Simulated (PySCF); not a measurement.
**¹⁹F chemical shifts**

[PySCF 2.14: shieldings: GIAO PBE0/pcSseg-1; coordinates at the GFN2-xTB level; one computed conformer; no solvent; no relativistic terms; one averaged value for each set of equivalent atoms]

Shieldings were converted by a linear fit to measured shifts: ¹⁹F: δ = 146.13 − 0.903σ +14.6 on sp3 carbon (rms 6.0 ppm, 223 shifts, 7.0 ppm with the 5 outliers that the fit left out vs CFCl3, solution or neat liquid). A few per cent of atoms miss by over 2 rms, more outside the fitted compound classes.

Q: Give the ¹⁹F shifts of `FC(F)(F)Oc1ccccc1`, `C=CC1=C(OC(F)(F)F)C1=C`.

A: 
| compound | environment | δ (ppm) |
| --- | --- | --- |
| FC(F)(F)Oc1ccccc1 | fluorine of an OCF3 group (×3) | -57.6 |
| C=CC1=C(OC(F)(F)F)C1=C | fluorine of an OCF3 group (×3) | -59.3 |

Q: Match the shifts 45.3, -63.8, -98.6, -113.3, -122.8 ppm to `Oc1cccc(C(F)(F)F)c1`, `C=CCCC(F)F`, `C=C/C=C\C(=O)F`, `C/C=C\CC(F)F`, `C=CC(=O)/C=C\F`.

A: 45.3: C=C/C=C\C(=O)F (fluorine bonded to C); -63.8: Oc1cccc(C(F)(F)F)c1 (fluorine of a CF3 group); -98.6: C=CC(=O)/C=C\F (vinylic fluorine); -113.3: C/C=C\CC(F)F (fluorine of a CF2 group); -122.8: C=CCCC(F)F (fluorine of a CF2 group).

Cost: 7 timed runs behind this (PBE0/pcSseg-1 NMR shielding; inputs of 12 to 16 atoms) needed 10 to 36 s of wall time each (median 29 s), on one thread of Arm Neoverse V2 (where recorded). Some hosts were shared, so the times are rough.
